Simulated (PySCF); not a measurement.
Members of one series of related molecules.

All values: PBE0/pcSseg-1 (PySCF) at GFN2-xTB geometries, gas phase, one conformer each.

**Question.** Rank by HOMO energy, lowest first.
A. `C=CO[SiH2]/C=C/C#N`
B. `CC(C)O[SiH2]/C=C/C#N`
C. `N#C/C=C/[SiH2]OC1CC1`
D. `N#C/C=C/[SiH2]O`

**Answer.** D (-8.39 eV), B (-8.19 eV), C (-7.72 eV), A (-7.29 eV).

**Question.** Rank by HOMO–LUMO gap, lowest first.
A. `C=CO[SiH2]/C=C/C#N`
B. `CC(C)O[SiH2]/C=C/C#N`
C. `N#C/C=C/[SiH2]OC1CC1`

**Answer.** A (5.33 eV), C (5.72 eV), B (6.44 eV).

All values together:

```json
{"SMILES": "N#C/C=C/[SiH2]O", "change": "parent", "formula": "C3H5NOSi", "μ (D)": "3.69", "HOMO (eV)": "-8.39", "LUMO (eV)": "-1.97", "lowest IAO charge (e)": "-0.788 (O)", "highest IAO charge (e)": "+1.033 (Si)", "lowest Hirshfeld charge (e)": "-0.300 (O)", "highest Hirshfeld charge (e)": "+0.416 (Si)"}
{"SMILES": "CCO[SiH2]/C=C/C#N", "change": "H on O replaced by C2H5", "formula": "C5H9NOSi", "μ (D)": "5.31", "HOMO (eV)": "-8.21", "LUMO (eV)": "-1.77", "lowest IAO charge (e)": "-0.649 (O)", "highest IAO charge (e)": "+1.025 (Si)", "lowest Hirshfeld charge (e)": "-0.218 (N)", "highest Hirshfeld charge (e)": "+0.407 (Si)"}
{"SMILES": "CC(C)O[SiH2]/C=C/C#N", "change": "H on O replaced by iPr", "formula": "C6H11NOSi", "μ (D)": "5.42", "HOMO (eV)": "-8.19", "LUMO (eV)": "-1.75", "lowest IAO charge (e)": "-0.651 (O)", "highest IAO charge (e)": "+1.019 (Si)", "lowest Hirshfeld charge (e)": "-0.219 (N)", "highest Hirshfeld charge (e)": "+0.405 (Si)"}
{"SMILES": "C=CO[SiH2]/C=C/C#N", "change": "H on O replaced by vinyl", "formula": "C5H7NOSi", "μ (D)": "4.68", "HOMO (eV)": "-7.29", "LUMO (eV)": "-1.96", "lowest IAO charge (e)": "-0.593 (O)", "highest IAO charge (e)": "+1.028 (Si)", "lowest Hirshfeld charge (e)": "-0.213 (N)", "highest Hirshfeld charge (e)": "+0.421 (Si)"}
{"SMILES": "N#C/C=C/[SiH2]OC1CC1", "change": "H on O replaced by cPr", "formula": "C6H9NOSi", "μ (D)": "4.00", "HOMO (eV)": "-7.72", "LUMO (eV)": "-2.00", "lowest IAO charge (e)": "-0.615 (O)", "highest IAO charge (e)": "+1.004 (Si)", "lowest Hirshfeld charge (e)": "-0.215 (N)", "highest Hirshfeld charge (e)": "+0.407 (Si)"}
{"SMILES": "CCCO[SiH2]/C=C/C#N", "change": "H on O replaced by nPr", "formula": "C6H11NOSi", "μ (D)": "5.32", "HOMO (eV)": "-8.20", "LUMO (eV)": "-1.76", "lowest IAO charge (e)": "-0.647 (O)", "highest IAO charge (e)": "+1.025 (Si)", "lowest Hirshfeld charge (e)": "-0.218 (N)", "highest Hirshfeld charge (e)": "+0.407 (Si)"}
```

Conformers: `[N:1]#[C:2]/[CH:3]=[CH:4]/[SiH2:5][OH:6]` with C3–C4–Si5–O6 8°, C4–Si5–O6–H 65°; `[CH3:1][CH2:2][O:3][SiH2:4]/[CH:5]=[CH:6]/[C:7]#[N:8]` with C1–C2–O3–Si4 180°, C2–O3–Si4–C5 180°, O3–Si4–C5–C6 0°; `[CH3:1][CH:2]([CH3:3])[O:4][SiH2:5]/[CH:6]=[CH:7]/[C:8]#[N:9]` with C1–C2–O4–Si5 -160°, C2–O4–Si5–C6 178°, O4–Si5–C6–C7 1°; `[CH2:1]=[CH:2][O:3][SiH2:4]/[CH:5]=[CH:6]/[C:7]#[N:8]` with C1–C2–O3–Si4 180°, C2–O3–Si4–C5 180°, O3–Si4–C5–C6 0°; `[N:1]#[C:2]/[CH:3]=[CH:4]/[SiH2:5][O:6][CH:7]1[CH2:8][CH2:9]1` with C3–C4–Si5–O6 -174°, C4–Si5–O6–C7 -69°, Si5–O6–C7–C8 19°; `[CH3:1][CH2:2][CH2:3][O:4][SiH2:5]/[CH:6]=[CH:7]/[C:8]#[N:9]` with C1–C2–C3–O4 180°, C2–C3–O4–Si5 180°, C3–O4–Si5–C6 180°, O4–Si5–C6–C7 0°.

**Question.** Give the shifts from the parent, `N#C/C=C/[SiH2]O`.

**Answer.** 
```csv
SMILES,change in μ (D),change in HOMO (eV),change in LUMO (eV)
CCO[SiH2]/C=C/C#N,+1.62,+0.18,+0.20
CC(C)O[SiH2]/C=C/C#N,+1.73,+0.20,+0.22
C=CO[SiH2]/C=C/C#N,+0.99,+1.10,+0.01
N#C/C=C/[SiH2]OC1CC1,+0.31,+0.67,-0.03
CCCO[SiH2]/C=C/C#N,+1.63,+0.19,+0.21
```

Cost: 6 timed runs behind this (PBE0/pcSseg-1 NMR shielding; inputs of 11 to 20 atoms) needed 21 to 33 s of wall time each (median 28 s), on one thread of various Arm Neoverse and Intel Xeon processors. The hosts were shared with other jobs.
